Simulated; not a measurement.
Es50+, configuration [Kr] 4d10 4f3 (the NIST ground configuration).

Method: scalar-relativistic Kohn-Sham, PBE, spin-unpolarised, spherical densities, point nucleus; computed with a radial shooting solver on a logarithmic mesh with Libxc functionals.

Energy parts (eV):
total: -874832.88
kinetic: 1078408.09
electron-nucleus: -2133659.98
Hartree: 192420.24
exchange-correlation: -12001.23

Orbitals (lengths in bohr, moments of r in powers of bohr; <r^-3> diverges for s and p1/2):
orbital  occ.  eigenvalue (eV)       <r^4>  <r^-3>  <1/r>
1s          2        -141752.8   1.300e-07       -  142.0
2s          2        -29191.01  0.00001714       -  33.46
2p          6        -23972.47  0.00001705   65440  26.56
3s          2        -9262.823   0.0005884       -  12.29
3p          6        -7833.372   0.0007406   16600  10.39
3d         10        -6758.269   0.0005699    1711  9.540
4s          2        -3970.888    0.009550       -  5.674
4p          6        -3471.411     0.01280    5244  4.956
4d         10        -3048.885     0.01381   526.6  4.560
4f          3        -2664.612     0.01059   130.4  4.281
5s          0        -2171.475     0.08852       -  3.112
5p          0        -1958.544      0.1168    2138  2.799

The highest occupied level is 4f at -2664.6 eV. For comparison, the ionisation energy in NIST's Atomic Spectra Database is 2680 eV (theoretical). In exact Kohn-Sham theory the highest level is minus the ionisation energy, but local and semilocal functionals leave it too shallow, through self-interaction and a potential that decays too fast; potentials with the right tail come closer. The density falls to 0.001 e/bohr^3 at r = 0.85 bohr. Summed over all electrons, <r^2> = 2.329 bohr^2, which gives a Langevin (diamagnetic) susceptibility term of -1.84 x 10^-6 cm^3/mol.

Beside tabulated values, note that spin-unpolarised runs miss the spin-polarisation part of the exchange energy of open shells, and scalar-relativistic runs lack spin-orbit coupling.

Time and hardware: the run behind this took 0.12 s of wall time on one thread (processor not recorded).
